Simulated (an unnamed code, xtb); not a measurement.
PBE against PBE0 for C2H7NSi (SMILES [H]/N=C\[SiH2]C), multiplicity 1. Each level is taken at its own relaxed geometries (xtb for GFN2-xTB; the unnamed code for the rest; where no basis is named, def2-TZVP; DFT functionals carry a dispersion term only where D3 is named).

The structure compared is the lowest at PBE0 among those that both levels reach and that pass the checks made (modes over 15 cm⁻¹, clear bonding, no singlet with degenerate open orbitals and, where defined, T1 under 0.022 for singlets or 0.03 for open shells and <S²> within 0.1 of the pure value). Its geometry at PBE0:

```xyz
11

H      1.4686     0.9418    -0.9357
N      1.6521     0.0762    -1.4498
C      0.8493    -0.8447    -1.1017
Si    -0.5307    -0.7095     0.1901
C     -0.5673     1.0114     0.9159
H      0.9866    -1.8067    -1.6133
H     -1.8244    -1.0422    -0.4689
H     -0.2878    -1.7330     1.2446
H      0.3755     1.2553     1.4116
H     -0.7589     1.7639     0.1470
H     -1.3631     1.0874     1.6603
```
Charge 0, spin multiplicity 1.

```
quantity                                                                                                              GFN2-xTB    PBE   PBE0  PBE − PBE0
--------------------------------------------------------------------------------------------------------------------  --------  -----  -----  ----------
[H]/N=C\[SiH2]C (C1) above [H]/N=C\[SiH2]C (Cs) [another conformation, C–Si–C–N torsions 121° against 0°] (kcal/mol)      -0.2    0.2    0.1         0.0
mean C–H bond (Å)                                                                                                        1.088  1.101  1.094      +0.007
mean C–Si bond (Å)                                                                                                       1.904  1.893  1.882      +0.011
mean N–C bond (Å)                                                                                                        1.259  1.283  1.270      +0.012
mean N–H bond (Å)                                                                                                        1.021  1.035  1.023      +0.011
mean Si–H bond (Å)                                                                                                       1.466  1.499  1.489      +0.010
highest mode (cm⁻¹)                                                                                                       3282   3271   3416        -145
harmonic zero-point energy (kcal/mol)                                                                                    51.92  51.49  53.23       -1.74
```

Energy differences are electronic, without zero-point terms. The ab initio and DFT runs are restricted. Only some starts were tried; other isomers or loose complexes may lie lower. Modes are matched by rank, not by symmetry. 

PBE0 is itself an approximate functional, so these are differences between two approximations. Differences are taken before rounding.
Bonds are judged by distance (1.2 times the sum of covalent radii, 1.32 for bridging hydrogen, 1.5 where pieces are held stiffly; atoms across a flat four-ring of two O, N, S or halogen bridges, and doubly bridged s-block atoms, are not joined).
